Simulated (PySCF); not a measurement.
F₄Ti, triplet, at a GFN2-xTB geometry (such geometries of metal compounds can be far from the true shape) (the triplet is an excited state: the ground state of TiF₄ is a closed-shell d⁰ singlet).

The PySCF input:
```python
from pyscf import gto, scf, dft, solvent

mol = gto.Mole()
mol.atom = '''
    Ti   -0.00000000    0.00000000    0.00000000
    F     1.26888633    0.24987301   -1.21884576
    F     1.12655874   -0.58169741    1.24522590
    F    -1.25955692   -0.37453537   -1.19638357
    F    -1.13588815    0.70635977    1.17000342
'''
mol.basis = '6-31g'
mol.spin = 2
mol.verbose = 4
mol.build()

mf = dft.UKS(mol)
mf.xc = 'b3lyp'
mf = mf.PCM()
mf.with_solvent.method = 'IEF-PCM'
mf.with_solvent.eps = 78.3553
mf.kernel()
```

Question: What Mulliken (on the basis functions themselves) charges in atom order does B3LYP/6-31G, IEF-PCM(water) (PySCF) give?

Answer: Ti1 1.28, F2 -0.32, F3 -0.32, F4 -0.32, F5 -0.32

Question: Give the nuclear repulsion energy at the level B3LYP/6-31G, IEF-PCM(water).

Answer: 326.7324 Eh

Question: Estimate the <S^2> that B3LYP/6-31G, IEF-PCM(water) returns for this input.

Answer: 2.007

Question: What number of basis functions does B3LYP/6-31G, IEF-PCM(water) give?

Answer: 63

Question: Estimate the HOMO energy that B3LYP/6-31G, IEF-PCM(water) returns for this input.

Answer: -6.04 eV (the highest occupied spin-up level; an empty spin-down level lies below it, as this is an excited state)

These values belong to the state on which the SCF converged, which isn't the ground state of TiF₄ and isn't shown to be the lowest triplet.
